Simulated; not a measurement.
`[AlH2][SiH]1C[SiH2]1` + `[OH][AlH][OH]` → `O[SiH]1C[SiH2]1` + `[OH][AlH][AlH2]`  (redistribution)

Isolated molecules relaxed with PBE0-D4/def2-TZVP; ΔE leaves out vibrations. CCSD(T)/CBS is the MP2 limit (def2-TZVPP, def2-QZVPP) plus CCSD(T) − MP2 in def2-TZVPP, frozen cores. This one scheme is used for every species. DFT in def2-TZVPP. Each species was taken in one conformer, which may not be the lowest. Close contacts that the SMILES don't draw, and that count in the energies: H···Si 1.63 Å in `O[SiH]1C[SiH2]1`.

`[AlH2][SiH]1C[SiH2]1`:

```xyz
11

Al   -0.466   -0.912    1.746
Si   -1.293    0.561    0.040
C    -0.324    0.352   -1.582
Si    1.044    0.095   -0.326
H    -0.437   -0.270    3.194
H    -0.377   -2.470    1.463
H    -1.015    1.992    0.407
H    -0.260    1.238   -2.207
H    -0.566   -0.539   -2.156
H     1.675   -1.245   -0.401
H     2.018    1.198   -0.179
```

`[OH][AlH][OH]`:

Z-matrix (Å, degrees):
```
Al
O 1 1.692
O 1 1.692 2 124.1
H 1 1.565 2 117.9 3 -180.0
H 2 0.954 1 126.5 3 0.0
H 3 0.954 1 126.6 2 0.0
```

`O[SiH]1C[SiH2]1`:

Z-matrix (Å, degrees):
```
Si
C 1 1.805
Si 1 2.507 2 51.4
O 1 1.637 2 115.7 3 -117.1
H 1 1.477 2 120.7 3 100.5
H 1 1.630 2 94.7 3 -10.8
H 2 1.088 1 115.5 3 112.2
H 2 1.087 1 116.4 3 -113.4
H 3 1.531 1 78.7 2 104.9
H 4 0.959 1 118.6 2 164.3
```

`[OH][AlH][AlH2]`:

```xyz
7

O     0.663    1.224    1.457
Al   -0.545    0.610    0.422
Al    0.286   -1.259   -1.162
H     0.498    1.917    2.096
H    -2.007    1.243    0.548
H     0.229   -2.799   -0.752
H     0.877   -0.937   -2.608
```

| level | ΔE (kJ/mol) | difference from CCSD(T)/CBS |
| --- | --- | --- |
| PBE-D4 | 139.6 | 3.3 |
| BLYP-D4 | 130.7 | -5.6 |
| r2SCAN-D4 | 150.1 | 13.8 |
| CAM-B3LYP-D4 | 125.1 | -11.2 |
| B2PLYP | 132.2 | -4.1 |
| PBE-QIDH | 138.7 | 2.4 |
| r2SCAN | 149.5 | 13.2 |
| r2SCANh | 147.2 | 10.9 |
| r2SCAN0 | 143.5 | 7.2 |
| RPA@PBE/def2-TZVPP | 125.2 | -11.1 |
| CCSD/def2-SVP | 135.7 | -0.6 |
| CCSD(T)/def2-SVP | 141.7 | 5.4 |
| HF/def2-TZVPP | 100.6 | -35.7 |
| MP2/def2-TZVPP | 145.6 | 9.3 |
| CCSD/def2-TZVPP | 125.2 | -11.1 |
| CCSD(T)/def2-TZVPP | 133.1 | -3.2 |
| CCSD(T)/CBS | 136.3 | 0 |

Largest T1 diagnostic among the species: 0.015.

From BLYP to BHLYP (50 % exact exchange), in def2-TZVPP and without D4, ΔE moves by −6.4 kJ/mol. At CCSD(T), def2-SVP lies +5.4 kJ/mol from the extrapolated value and def2-TZVPP −3.2 kJ/mol. In def2-TZVPP, CCSD(T) changes the Hartree–Fock value by +32.5 kJ/mol (the triples alone add +7.9 kJ/mol) and MP2 changes it by +45.0 kJ/mol.

CCSD(T)/CBS has its own doubt, a few kJ/mol and more with outer-core shells, so smaller differences from it don't rank the levels.

Wall-clock times of runs on species here (6 to 11 atoms): CCSD(T)/def2-SVP single point (4 runs), 0.3 to 6.5 s each on 2 to 4 threads; PBE-D4/def2-TZVPP single point (4 runs), 0.45 to 7 s each on 2 to 4 threads; CAM-B3LYP-D4/def2-TZVPP single point (4 runs), 0.5 to 11 s each on 2 to 4 threads; CCSD(T)/def2-QZVPP single point, 23 s on 4 threads; PBE0-D4/def2-TZVP relaxation (4 runs), 2.6 to 55 s each on 2 to 4 threads; PBE0-D4/def2-TZVP vibrational analysis (4 runs), 11 s to 6.6 min each on 2 to 4 threads. They ran on various Arm Neoverse and Intel Xeon processors. The hosts were shared with other jobs. The program was a development build.
